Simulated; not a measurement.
The numbers below are computed, except where a source is named.
All-electron atom: No XLIX in [Kr] 4d10 4f8. Code: a radial shooting solver on a logarithmic mesh with Libxc functionals. Model: scalar-relativistic Kohn-Sham, PBE, spin-polarised, spherical densities, point nucleus; open shells are filled with parallel spins first (spin-orbit coupling, left out, can overturn this in heavy ions).

Radial electron density D(r) = 4 pi r^2 rho(r):

```
   r/bohr * D(r) (the largest magnitude, 203, reaches the edge; | marks zero)
 0.001831 |                   *
 0.002327 |                        *
 0.002958 |                             *
 0.003761 |                                  *
 0.004781 |                                      *
 0.006078 |                                        *
 0.007726 |                                        *
 0.009822 |                                      *
  0.01249 |                                   *
  0.01587 |                                   *
  0.02018 |                                       *
  0.02545 |                                               *
  0.03235 |                                                      *
  0.04113 |                                                      *
  0.05228 |                                               *
  0.06646 |                                           *
  0.08449 |                                                 *
   0.1074 |                                                    *
   0.1365 |                                          *
   0.1736 |                              *
   0.2207 |                               *
   0.2783 |                               *
   0.3538 |                  *
   0.4497 |     *
   0.5717 |*
   0.7268 *
   0.9239 *
```

D(r) has 4 maxima, at r = 0.00680, 0.0362, 0.102, 0.251 bohr, and minima at 0.0145, 0.0649, 0.188 bohr, inside which lie 1.81, 10.78, 30.32 electrons.

Timing: the run behind this needed 0.24 s on one thread (processor not recorded).
